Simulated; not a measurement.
Reactions of CH₁₀N₂Si₂, SMILES `N[SiH2]C(N)[SiH3]`.

Isolated molecules relaxed with PBE0-D4/def2-TZVP; ΔE leaves out vibrations. CBS: MP2 limit from def2 TZ/QZ plus the TZ coupled-cluster correction, frozen cores. This one scheme is used for every species, atoms too. Open shells (•) are unrestricted, without spin–orbit coupling. Spin–orbit coupling would lower the free atoms: a little for C, Si. For Ge, Se outer-core shells are correlated without core-valence functions, so the limit isn't a true one: a few kJ/mol of doubt a bond, and 10 to 20 or more in all where bonds break to atoms. Scalar relativity is left out up to krypton. Each species was taken in one conformer, which may not be the lowest.

```json
{"reaction": "`N[SiH2]C(N)[SiH3]` + `O[CH2][ZnH]` → `[SiH3]O[CH2][ZnH]` + `NC[SiH2]N`", "MP2/CBS(def2) (kJ/mol)": "-105", "CCSD(T)/CBS(def2) (kJ/mol)": "-103"}
{"reaction": "`N[SiH2]C(N)[SiH3]` + H₂ → `NC[SiH2]N` + SiH₄", "MP2/CBS(def2) (kJ/mol)": "-21", "CCSD(T)/CBS(def2) (kJ/mol)": "-27"}
{"reaction": "`N[SiH2]C(N)[SiH3]` + `O[SiH](F)[SeH]` → `F[SiH]([SeH])O[SiH3]` + `NC[SiH2]N`", "MP2/CBS(def2) (kJ/mol)": "-109", "CCSD(T)/CBS(def2) (kJ/mol)": "-108"}
{"reaction": "`N[SiH2]C(N)[SiH3]` → `CN[SiH](N)[SiH3]`", "MP2/CBS(def2) (kJ/mol)": "-67", "CCSD(T)/CBS(def2) (kJ/mol)": "-71"}
{"reaction": "`N[SiH2]C(N)[SiH3]` + CH₄ → `CC(N)[SiH2]N` + SiH₄", "MP2/CBS(def2) (kJ/mol)": "38", "CCSD(T)/CBS(def2) (kJ/mol)": "36"}
{"reaction": "`N[SiH2]C(N)[SiH3]` → C• + 10 H• + 2 N• + 2 Si•", "MP2/CBS(def2) (kJ/mol)": "5013", "CCSD(T)/CBS(def2) (kJ/mol)": "5000"}
{"reaction": "`N[SiH2]C(N)[SiH3]` + `F[SiH2]SS` → `N[SiH2]S[SiH2]F` + `NC([SiH3])S`", "MP2/CBS(def2) (kJ/mol)": "-89", "CCSD(T)/CBS(def2) (kJ/mol)": "-83"}
{"reaction": "`N[SiH2]C(N)[SiH3]` + `C[O][GeH]([OH])[Cl]` → `C[O][GeH]([Cl])[O][SiH3]` + `NC[SiH2]N`", "MP2/CBS(def2) (kJ/mol)": "-110", "CCSD(T)/CBS(def2) (kJ/mol)": "-109"}
{"reaction": "`N[SiH2]C(N)[SiH3]` → `NC([SiH3])N[SiH3]`", "MP2/CBS(def2) (kJ/mol)": "73", "CCSD(T)/CBS(def2) (kJ/mol)": "69"}
{"reaction": "`N[SiH2]C(N)[SiH3]` → `N[SiH2]C[SiH2]N`", "MP2/CBS(def2) (kJ/mol)": "-167", "CCSD(T)/CBS(def2) (kJ/mol)": "-159"}
```

Largest T1 diagnostic: 0.014, for `O[CH2][ZnH]`.

Wall-clock times of runs on species here (2 to 15 atoms): PBE0-D4/def2-TZVP relaxation (18 runs), 0.15 s to 2.9 min each on 2 to 4 threads, plus one NVIDIA H100 GPU for 5 of the runs; PBE0-D4/def2-TZVP vibrational analysis (9 runs), 0.15 s to 3.1 min each on 2 to 4 threads. They ran on various AMD EPYC, Arm Neoverse and Intel Xeon processors (where recorded). Some hosts and some GPUs were shared, and the program was a development build.
